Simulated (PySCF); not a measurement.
Gas-phase reaction: InH + 5 C₃H₄ (cyclic) ⇌ InH₃ + 3 C₅H₆ (cyclopentadiene)

Computed with PySCF and rigid-rotor harmonic-oscillator thermochemistry at 1 bar. † marks an energy on the PBE0/def2-TZVP geometry and frequencies; other levels use their own. All species are closed-shell singlets. In: scalar-relativistic def2 core potential, no spin-orbit coupling. InH, InH₃: computed as isolated molecules; such fragments, hydroxides, amides, oligomers or adducts are transient or little studied in the gas.

ωB97M-V/def2-TZVP† gives ΔH°(298 K) = -1010 kJ.

Task: What do r2SCAN/def2-TZVP†, LDA/def2-TZVP†, PBE/def2-SVP give?

Result: r2SCAN/def2-TZVP†: -1028 kJ; LDA/def2-TZVP†: -1111 kJ; PBE/def2-SVP: -978 kJ. For scale, ΔH°(298 K) is -1010 kJ at this level, -1012 kJ at ωB97X-V/def2-TZVP†, and runs from -1111 to -918 kJ over the 17 levels computed.
